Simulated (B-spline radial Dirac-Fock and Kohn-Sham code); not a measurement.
# Rf⁹⁰⁺: scattering cross sections and density moments

System: the Rf⁹⁰⁺ ion in the configuration 1s2 2s2 2p6 3s2 3p2 (predicted ground configuration).

Input of the calculation (task.json; shells as n, l, electrons):

```json
{"items": [{
  "Z": 104,
  "q": 90,
  "cfg": [[1, 0, 2], [2, 0, 2], [2, 1, 6], [3, 0, 2], [3, 1, 2]],
  "A": 267,
  "rrms": 5.9532,
  "do": ["scatter"],
  "s": [0.0, 0.05, 0.06, 0.08, 0.1, 0.12, 0.15, 0.19, 0.24, 0.3, 0.38, 0.47, 0.59, 0.74, 0.93, 1.17, 1.47, 1.84, 2.31, 2.9, 3.63, 4.56, 5.71],
  "pz": [0, 0.1, 0.2, 0.3, 0.4, 0.5, 0.6, 0.8, 1.0, 1.2, 1.4, 1.6, 1.8, 2.0, 2.5, 3.0, 4.0, 5.0, 7.0, 10.0, 15.0, 20.0, 30.0, 40.0, 60.0, 100.0],
  "hv_scatter": [1000, 2000, 17479.3, 20000, 30000, 50000, 500000, 1000000]
}]}
```

Launch: `python xray_run.py task.json out`

Calculated with a radial atomic solver, using Dirac-Fock orbitals of the configuration average with a finite nucleus.

```
Sum of ⟨r⟩                          : 0.8411 bohr
Sum of ⟨r²⟩                         : 0.08240 bohr²
Sum of ⟨1/r⟩                        : 640.00 per bohr
Langevin diamagnetic susceptibility : -0.0653 × 10⁻⁶ cm³/mol
Lamb shielding (α²/3)Σ⟨1/r⟩         : 11360 ppm
```

Coherent scattering is the Thomson cross section weighted by f₀², without anomalous dispersion; incoherent scattering is Klein-Nishina weighted by S. The Lamb formula is the non-relativistic shielding expression. Electron correlation is left out. A dash stands where the photon energy is too low for the impulse approximation behind that column.

| hν (keV) | coherent (b) | incoherent (b) | incoherent per electron (b) |
| --- | --- | --- | --- |
| 1 | 130.4 | – | – |
| 2 | 130.2 | – | – |
| 17.4793 | 120.1 | – | – |
| 20 | 117.2 | – | – |
| 30 | 104.3 | – | – |
| 50 | 78.48 | – | – |
| 500 | 3.758 | 3.436 | 0.245 |
| 1000 | 1.088 | 2.748 | 0.196 |

Incoherent scattering overtakes coherent scattering between 500 and 1000 keV.
